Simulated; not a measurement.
Cost and result for the atomization energy of C$_{2}$H$_{6}$B$_{2}$O$_{2}$, SMILES `BC1BOCO1` (12 atoms, 12 bonds).

```xyz
12

B    -1.750    0.249   -0.888
C    -0.493   -0.364   -0.260
B    -0.156    0.197    1.187
O     1.173    0.416    1.223
C     1.755   -0.020   -0.004
O     0.740   -0.127   -0.948
H    -2.809   -0.044   -0.415
H    -1.683    1.023   -1.794
H    -0.662   -1.449   -0.087
H    -0.847    0.393    2.135
H     2.241   -0.987    0.192
H     2.489    0.713   -0.342
```

Charge 0, multiplicity 1. All single points use the PBE0-D4/def2-TZVP geometry. Program: an electronic-structure code. All runs use 4 threads of an Arm Neoverse V1 on a shared host. Times are those of one run each, without the atoms' runs, and a repeat can differ threefold. Electronic energies, without spin–orbit coupling; frozen cores. CCSD(T)/CBS adds CCSD(T) − MP2 in def2-TZVPP to the MP2 limit, and its time is that of the two runs behind it. T1 = 0.014. B3LYP takes the VWN-RPA correlation (the form of Gaussian; ORCA's B3LYP/G).

CCSD(T)/CBS is a level of theory with its own doubt, some kJ/mol a heavy atom from the limit and from the frozen cores, so smaller differences don't rank the functionals.

```tsv
level	functions	wall time	atomization (kcal/mol)	difference from CCSD(T)/CBS	per bond
PBE-D4/def2-TZVPP (with forces)	270	3 s	1197.1	38.3	3.2
PBE0-D4/def2-TZVPP	270	3.1 s	1172.8	14.0	1.2
B3LYP-D4/def2-TZVPP (with forces)	270	5.5 s	1165.2	6.4	0.5
r2SCAN-D4/def2-TZVPP (with forces)	270	6 s	1173.4	14.6	1.2
B2PLYP/def2-TZVPP	270	6.5 s	1154.3	-4.5	-0.4
ωB97X-V/def2-TZVPP	270	8.5 s	1167.9	9.1	0.8
ωB97M-V/def2-TZVPP (with forces)	270	13 s	1170.5	11.7	1.0
MP2/def2-QZVPP	522	31 s	1177.3	18.5	1.5
CCSD(T)/def2-TZVPP	270	4.2 min	1131.3	-27.5	-2.3
CCSD(T)/CBS(def2)	–	4.7 min	1158.8	0.0	0.0
```

The D4 term adds +8.7 kcal/mol with B3LYP and +4.5 kcal/mol with PBE0; it sums over pairs of atoms, weighted by their polarisabilities, and B3LYP, whose exchange is more repulsive, gets the larger term. From PBE to PBE0 (25 % exact exchange), in def2-TZVPP and without D4, the atomization energy moves by −23.3 kcal/mol: exact exchange takes away binding that semilocal exchange gives to molecules. In def2-TZVPP, CCSD(T) changes the Hartree–Fock value by +275.0 kcal/mol (the triples alone add +18.4 kcal/mol) and MP2 changes it by +304.7 kcal/mol; breaking electron pairs costs correlation energy, which Hartree–Fock lacks.
